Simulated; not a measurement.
Kinetic energies: the exact non-interacting value of the Kohn-Sham orbitals and orbital-free approximations, as 100 (|E| - |E exact|)/|E exact|, negative where the magnitude is too small. Species: Xe [Xe]; Fr+ [Rn]; Cs+ [Xe]. Calculated with a radial shooting solver on a logarithmic mesh with Libxc functionals: non-relativistic Kohn-Sham, LDA (Slater exchange, Perdew-Wang correlation), spin-polarised, spherical densities, point nucleus. Every spin shell is full or empty, so the densities are truly spherical. Functionals are evaluated on that one density, not self-consistently.

| functional | Xe | Fr+ | Cs+ |
|---|---|---|---|
| exact (hartree) | 7225.10 | 22463.4 | 7546.60 |
| Thomas-Fermi | -5.19 | -4.48 | -5.17 |
| von Weizsacker | -59.52 | -65.61 | -59.76 |
| TF + vW | +35.29 | +29.91 | +35.07 |
| TF + vW/9 | -0.69 | -0.66 | -0.70 |
| TF + vW/5 | +2.91 | +2.40 | +2.88 |
| LC94 | +0.05 | +0.04 | +0.04 |
| revAPBEK | +0.27 | +0.19 | +0.26 |
| Perdew 92 | -0.68 | -0.65 | -0.69 |
| Thakkar | -0.62 | -0.79 | -0.63 |
| LKT | +18.58 | +15.41 | +18.44 |
| PG1 | +14.57 | +12.00 | +14.46 |
| DePristo-Kress | -0.12 | -0.19 | -0.13 |
| Ernzerhof | -0.43 | -0.46 | -0.44 |

Cost: 3 timed runs behind this needed 0.2 to 0.29 s of wall time each, on one thread (processor not recorded).
